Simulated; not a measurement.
Starting geometry of a relaxation: CH6Si3, drawn as [CH][Si](=[SiH2])[SiH3].

```xyz
10

C      0.0338     2.0852    -1.1495
Si    -1.4677    -0.6286     0.5899
Si     2.1335    -0.3620    -0.1577
Si     0.2797     0.4460    -0.2914
H     -1.0407     2.3594    -1.1205
H     -2.0953     0.2188     1.6146
H     -2.4434    -0.9244    -0.4694
H     -1.0083    -1.8842     1.2020
H      2.3224    -1.6535     0.5192
H      3.2861     0.3434    -0.7372
```
Charge 0, spin multiplicity 1.

Method: PBE/def2-TZVP, restricted.

After 45 energy evaluations the energy has fallen by 75.4 kcal/mol and it rearranges, SMILES [SiH3][Si]1=C[SiH2]1. Against the intended bonding: Newly counted as bonds: C1–Si3 (3.37 → 1.86 Å). The end point (Cs): minimum.

Final geometry:
```xyz
10

C      0.5993     0.8327    -1.2696
Si    -2.0016    -0.7549     0.9672
Si     2.1975     0.4269    -0.4143
Si     0.0827    -0.0711     0.1209
H      0.2783     1.3643    -2.1646
H     -2.1849    -0.1748     2.3326
H     -3.0906    -0.2834     0.0587
H     -2.0223    -2.2465     1.0628
H      3.1515    -0.5781    -0.9867
H      2.9902     1.4849     0.2930
```

Another start of this set ends 15.6 kcal/mol lower at this level (C1[Si][SiH2][SiH2]1; C1). Bonds are judged by distance (1.2 times the sum of covalent radii, 1.32 for bridging hydrogen, 1.5 where pieces are held stiffly; atoms across a flat four-ring of two O, N, S or halogen bridges, and doubly bridged s-block atoms, are not joined).
